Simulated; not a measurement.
The numbers below are computed, except where a source is named.
Po67+, configuration [Ne] 3s2 3p5. Code: a radial shooting solver on a logarithmic mesh with Libxc functionals. Model: Dirac Kohn-Sham, BLYP, spin-unpolarised, spherical densities, finite nucleus; open shells are shared between the two j in proportion to 2j + 1; Fermi nuclear charge, rms radius 5.5628 fm.

Spin-orbit splittings of the eigenvalues, e(l+1/2) - e(l-1/2), with zeta = 2 splitting/(2l+1) and mean radii in bohr:

| shell | occ. | splitting (eV) | zeta (eV) | <r> j=l-1/2 | <r> j=l+1/2 |
|---|---|---|---|---|---|
| 2p | 6 | 2501 | 1668 | 0.05242 | 0.06132 |
| 3p | 5 | ? | ? | 0.1472 | 0.1608 |

Estimate the 3p splitting.

Answer. 660.9 eV (zeta = 440.6 eV).

Time and hardware: the run behind this took 0.07 s on one thread (processor not recorded).
